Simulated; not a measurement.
Q: These are the eigenvalues of the occupied orbitals of an atom or ion with whole-number occupations (Ry). Method: scalar-relativistic Kohn-Sham, PBEsol, spin-polarised, spherical densities, point nucleus; computed with a radial shooting solver on a logarithmic mesh with Libxc functionals.

orbital  eigenvalue
1s down   -11632.41
1s up     -11632.41
2s up     -2285.848
2s down   -2285.846
2p up     -1793.745
2p down   -1793.743
3s up     -598.8018
3s down   -598.8015
3p up     -466.0688
3p down   -466.0686
3d up     -373.9653
3d down   -373.9644
4s up     -163.1606
4s down   -163.1594
4p up     -120.1395
4p down   -120.1384
4d up     -85.04311
4d down   -85.04178
4f up     -50.47145
4f down   -50.47031
5s up     -38.66318
5s down   -38.66055
5p up     -24.70127
5p down   -24.69928
5d up     -12.43333
5d down   -12.43141
6s up      -5.71082
6s down    -5.69074
6p up      -2.46837
6p down    -2.42258
5f up      -1.27596
5f down    -1.26410
7s up      -0.46047
7s down    -0.38779
6d up      -0.18491

Which element is it, and in what charge state? The configuration may be excited. Open shells, if any, are filled with parallel spins first.

A: Z = 104, rutherfordium, charge 0: Rf in [Rn] 5f14 6d2 7s2. The list shows which subshells hold electrons but not how many an open one holds; the 1s level, -5816.2 hartree, gives Z - s = 107.9 by -(Z - s)^2/2, which with screening and relativity narrows Z to a few neighbours, and the depths of the outer levels then fix element, charge and occupations together.

Time and hardware: the run behind this took 0.41 s of wall time on one thread (processor not recorded).
